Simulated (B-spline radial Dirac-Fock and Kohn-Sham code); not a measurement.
## The Au-like isoelectronic sequence (79 electrons), Z = 79 to 88

The computed values come from an atomic code on a B-spline grid: Dirac-Fock energy differences between relaxed states, corrected for Breit and QED terms. Binding energies in eV, tabulated ground configurations ([Xe] 4f14 5d10 6s1 throughout). Correlation energy is missing from these numbers.

| ion | 3p3/2 | 4f5/2 | 5p3/2 | 5d5/2 | outermost level | NIST ionisation energy |
| --- | --- | --- | --- | --- | --- | --- |
| Au | 2756.7 | 92.46 | 65.69 | 9.59 | 7.66 (6s) | 9.225554 |
| Hg⁺ | 2869.8 | 118.5 | 82.97 | 22.70 | 17.09 (6s) | 18.75688 |
| Tl²⁺ | 2987.5 | 147.4 | 102.4 | 37.89 | 28.11 (6s) | 29.852 |
| Pb³⁺ | 3109.2 | 178.9 | 123.6 | 54.85 | 40.51 (6s) | 42.33256 |
| Bi⁴⁺ | 3234.8 | 212.7 | 146.4 | 73.45 | 54.18 (6s) | 54.856 ± 0.025 |
| Po⁵⁺ | 3364.3 | 248.7 | 170.8 | 93.55 | 69.05 (6s) | 69.1 ± 2 |
| At⁶⁺ | 3497.5 | 286.8 | 196.7 | 115.1 | 85.08 (6s) | 85.1 ± 2 |
| Rn⁷⁺ | ? | ? | ? | ? | ? | ? |
| Fr⁸⁺ | 3774.8 | 369.1 | 252.6 | 162.3 | 120.4 (6s) | 120 ± 2.2 |
| Ra⁹⁺ | 3918.9 | 413.3 | 282.6 | 187.9 | 139.7 (6s) | 140 ± 2.2 |

Q: Fill in the row of Rn⁷⁺.

A: 3p3/2 3634.3, 4f5/2 327.0, 5p3/2 224.0, 5d5/2 138.0, outermost 102.2 (6s), NIST 102 ± 2.1 eV.

NIST's values are for the lowest levels; a dash marks a value that is missing or belongs to another shell. Their kind here: measured, theoretical.
